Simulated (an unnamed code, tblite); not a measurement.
Removing an electron: FeCpCl(CO)(PF3) (C6H5ClF3FeOP). The state is a singlet with charge 0. Geometry: r2SCAN-D4/def2-SVP. The unnamed code, gas phase; energy differences of separate SCF runs; the oxidised species was run as a doublet alone.

```tsv
atom	x (Å)	y (Å)	z (Å)
Fe1	-0.087	-0.432	-0.224
C2	0.560	1.210	0.908
C3	0.491	1.552	-0.482
C4	1.392	0.679	-1.176
C5	1.986	-0.206	-0.233
C6	1.469	0.126	1.062
H7	-0.001	1.692	1.710
H8	-0.116	2.341	-0.924
H9	1.567	0.673	-2.253
H10	2.665	-1.028	-0.456
H11	1.675	-0.411	1.986
Cl12	-0.036	-2.593	0.526
C13	-0.741	-0.950	-1.762
O14	-1.142	-1.267	-2.794
P15	-1.908	-0.387	0.743
F16	-1.958	-0.643	2.309
F17	-3.092	-1.341	0.304
F18	-2.725	0.986	0.755
```

The xTB rows come from tblite.

| level | −HOMO (eV) | vertical IE (eV) | −LUMO (eV) | HOMO–LUMO gap (eV) | remarks |
| --- | --- | --- | --- | --- | --- |
| GFN2-xTB | 10.13 | 12.77 | 8.16 | 1.97 | – |
| PBE-D4/def2-SVP | 5.00 | 7.75 | 2.91 | 2.09 | restricted singlet, untested (singlet) |

Estimate the rows for GFN1-xTB, PBE0-D4/def2-SVP.


```
           level  −HOMO (eV)  vertical IE (eV)  −LUMO (eV)  HOMO–LUMO gap (eV)                                 remarks
        GFN1-xTB       11.53             14.15        9.84                1.69                                       –
PBE0-D4/def2-SVP        6.65              7.93        1.59                5.06  restricted singlet, untested (singlet)
```

  Raw xTB energy differences between charge states are shifted by several eV; the methods need an empirical correction for them.

Wall time of the runs with 18 atoms in the input: PBE-D4/def2-SVP single point in the unnamed code (2 runs), 13 to 18 s each on 6 threads; PBE0-D4/def2-SVP single point in the unnamed code (2 runs), 23 to 42 s each on 6 threads. They ran on AMD EPYC. The times give a sense of scale, and aren't a controlled comparison. The hosts were shared, and the unnamed code was a development build.
